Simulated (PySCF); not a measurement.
Predicted microwave data (PySCF, PBE0-D3(BJ)/def2-SVP geometry optimisation, gas phase) for one isomer of C3H6Se:

| Property | Result |
| --- | --- |
| Rotational constants | A = 11530, B = 3060, C = 2462 MHz |
| Dipole components | \|μa\| = 0.59 D, \|μb\| = 1.29 D, \|μc\| = 0.00 D |
| Inertial defect | -3.75 u·Å² |
| κ | -0.87 |

Question: Which candidate fits, each taken in the one conformer that was computed?
A. `[CH2:1]=[CH:2][Se:3][CH3:4]` with C1–C2–Se3–C4 -171°
B. `CC(C)=[Se]`
C. `[CH2:1]=[CH:2][CH2:3][SeH:4]` with C1–C2–C3–Se4 -117°, C2–C3–Se4–H 58°
D. `[CH3:1][CH2:2][CH:3]=[Se:4]` with C1–C2–C3–Se4 -125°
E. `[SeH:1][CH:2]1[CH2:3][CH2:4]1` with H–Se1–C2–C3 143°

Answer: A. It is C=C[Se]C, an asymmetric top. The candidates at the same level (rigid rotor, commonest isotopes):

```json
{"SMILES": "[SeH]C1CC1", "A (MHz)": "15469", "B (MHz)": "2521", "C (MHz)": "2388", "μa (D)": "1.19", "μb (D)": "0.61", "μc (D)": "0.36", "Δ (u·Å²)": "-21.48", "point group": "–", "rotor": "near-prolate asymmetric top"}
{"SMILES": "CC(C)=[Se]", "A (MHz)": "8781", "B (MHz)": "3037", "C (MHz)": "2322", "μa (D)": "2.77", "μb (D)": "0.00", "μc (D)": "0.00", "Δ (u·Å²)": "-6.28", "point group": "C2v", "rotor": "asymmetric top"}
{"SMILES": "CCC=[Se]", "A (MHz)": "22570", "B (MHz)": "1786", "C (MHz)": "1778", "μa (D)": "2.32", "μb (D)": "0.19", "μc (D)": "0.47", "Δ (u·Å²)": "-21.04", "point group": "C1", "rotor": "near-prolate asymmetric top"}
{"SMILES": "C=CC[SeH]", "A (MHz)": "18194", "B (MHz)": "1912", "C (MHz)": "1852", "μa (D)": "1.10", "μb (D)": "0.14", "μc (D)": "0.35", "Δ (u·Å²)": "-19.31", "point group": "C1", "rotor": "near-prolate asymmetric top"}
{"SMILES": "C=C[Se]C", "A (MHz)": "11530", "B (MHz)": "3060", "C (MHz)": "2462", "μa (D)": "0.59", "μb (D)": "1.29", "μc (D)": "0.00", "Δ (u·Å²)": "-3.75", "point group": "–", "rotor": "asymmetric top"}
```

`C=CC[SeH]` has A 58 % too high; `[SeH]C1CC1` has A 34 % too high; `CCC=[Se]` has A 96 % too high; `CC(C)=[Se]` has A 24 % too low. No structure here is proved a minimum.

Run times: 5 timed runs behind this (PBE0-D3(BJ)/def2-SVP geometry optimisation; inputs of 10 atoms) took 16 to 29 s of wall time each (median 28 s), on one thread of AMD EPYC 7B13 or AMD EPYC 9R14 (where recorded). Some hosts were shared, so the times are rough.
